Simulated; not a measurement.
The numbers below are computed, except where a source is named.
Species: the titanium ion Ti4+. Configuration: [He] 2s2 2p5 3s2 3p6 3d1 (not the ground configuration). Code: a radial shooting solver on a logarithmic mesh with Libxc functionals. Model: scalar-relativistic Kohn-Sham, AM05, spin-polarised, spherical densities, finite nucleus; open shells are filled with parallel spins first; Fermi nuclear charge, rms radius 3.5921 fm.

X-ray form factor f0, the Fourier transform of the density (f0(0) = 18):

sin(theta)/lambda (1/angstrom)  f0 (electrons)
0.05                                    17.800
0.1                                     17.225
0.15                                    16.337
0.2                                     15.230
0.25                                    14.004
0.3                                     12.754
0.4                                     10.464
0.5                                      8.693
0.6                                      7.469
0.8                                      6.104
1                                        5.302
1.25                                     4.396
1.5                                      3.533
2                                        2.272

The calculation behind this needed 0.13 s on one thread of Intel Xeon Platinum 8488C. The host was shared with other jobs, which can slow a run.
